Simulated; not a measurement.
Consider the substitution at a C–Ge bond: `[NH2][GeH2][CH]=S` + `[OH][AlH2]` → `[AlH2][O]C=S` + `[NH2][GeH3]`.

Computed with an electronic-structure code on PBE0-D4/def2-TZVP structures; ΔE is electronic, products minus reactants. CCSD(T)/CBS adds triple-zeta CCSD(T) − MP2 to the extrapolated MP2 energy (def2 sets, frozen cores). This one scheme is used for every species. DFT in def2-TZVPP. For Ge outer-core shells are correlated without core-valence functions, which leaves a few kJ/mol of doubt a bond. Scalar relativity is left out up to krypton. One conformer a species, not always the lowest.

| species | ωB97M-V energy (Eh) |
| --- | --- |
| `[NH2][GeH2][CH]=S` | -2570.90509 |
| `[OH][AlH2]` | -319.49004 |
| `[AlH2][O]C=S` | -755.76012 |
| `[NH2][GeH3]` | -2134.63132 |

Task: Work out ΔE.

Result: ΔE = (-755.76012) + (-2134.63132) − (-2570.90509) − (-319.49004) = 0.00369 Eh = +9.7 kJ/mol. CCSD(T)/CBS gives +22.6 kJ/mol.

Largest T1 diagnostic among the species: 0.018.

In def2-TZVPP, CCSD(T) changes the Hartree–Fock value by +19.0 kJ/mol (the triples alone add +0.2 kJ/mol) and MP2 changes it by +22.3 kJ/mol.

Wall-clock times of runs on species here (5 to 9 atoms): PBE0-D4/def2-TZVPP single point (4 runs), 0.7 to 2.3 s each on 2 to 4 threads; PBE0-D4/def2-TZVP vibrational analysis (3 runs), 22 to 38 s each on 2 threads. They ran on AMD EPYC 9R45 or Arm Neoverse V2 (where recorded). Some hosts were shared, so the times are rough. The program was a development build.
